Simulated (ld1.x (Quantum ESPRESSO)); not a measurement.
P (Z = 15): RRKJ pseudisation with PBE, non-relativistic reference atom.

ld1.x (Quantum ESPRESSO) 7.5 input, shortened:

```
&input
   title='P', zed=15., rel=0, dft='PBE', iswitch=3,
   config='[Ne] 3s2 3p2.5'
 /
 &inputp
   pseudotype=2, tm=.false., lloc=0,
   nlcc=.true.
 /
2
3P  2  1   2.50   0.00  1.40  1.40  0.0
3S  1  0   2.00   0.00  0.55  0.55  0.0
 &test
   configts(1)='3s2 3p2.5'
 /
```

All-electron outer shells of the reference configuration (PBE, non-relativistic, ld1.x):

| shell | level (eV) | outermost node (bohr) | outermost maximum (bohr) |
| --- | --- | --- | --- |
| 3s | -18.35 | 0.66 | 1.58 |
| 3p | -9.68 | 0.64 | 1.79 |

Question: Does this generation succeed?

Answer: No. ld1.x (Quantum ESPRESSO) 7.5 stopped with "run_pseudo: Errors in PS-KS equation": the pseudo-atom solver did not find the valence states with the expected number of nodes, which is the usual sign of a ghost state. The 3s radius of 0.55 bohr lies inside the outermost node of the all-electron wave at 0.66 bohr. Before that it printed "Warning: n=1, l=0 expected 0 nodes, found 1".

Timing: the run behind this lasted 0.17 s of wall time on one thread (processor not recorded).
